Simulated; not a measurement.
All-electron atom: Am90+ in [He] 2s2 2p1.

Calculated with a radial shooting solver on a logarithmic mesh with Libxc functionals: scalar-relativistic Kohn-Sham, PBEsol, spin-polarised, spherical densities, finite nucleus; open shells are filled with parallel spins first (spin-orbit coupling, left out, can overturn this in heavy ions); Fermi nuclear charge, rms radius 5.9048 fm.

Energy parts (hartree):
total: -14122.0369
kinetic: 18839.3156
electron-nucleus: -33229.3137
Hartree: 376.0288
exchange-correlation: -108.0676

Orbitals (lengths in bohr, moments of r in powers of bohr; r(90%) holds 90 % of the orbital's charge):
orbital  occ.  eigenvalue (hartree)  r(90%)  <1/r>      <r^2>
1s up       1             -5060.207  0.0241  130.2  0.0002376
1s down     1             -5059.132  0.0241  130.2  0.0002374
2s up       1             -1270.323  0.0825  31.76   0.003335
2s down     1             -1268.215  0.0826  31.73   0.003339
2p up       1             -1119.574  0.0801  26.09   0.002950
2p down     0             -1117.225  0.0801  26.08   0.002956
3s up       0             -534.4666   0.184  12.96    0.01817
3s down     0             -533.8268   0.184  12.95    0.01820
3p up       0             -490.1968   0.188  11.33    0.01852
3p down     0             -489.5276   0.188  11.32    0.01856

The highest occupied level is 2p up at -30465 eV. Summed over all electrons, <r^2> = 0.01010 bohr^2, which gives a Langevin (diamagnetic) susceptibility term of -0.008 x 10^-6 cm^3/mol. The density falls to 0.001 e/bohr^3 at r = 0.23 bohr. Spin moment in Bohr magnetons: 1. The spin density at the nucleus is -591 e/bohr^3 (1s -1610, 2s 1020).

The run behind this needed 0.07 s on one thread (processor not recorded).
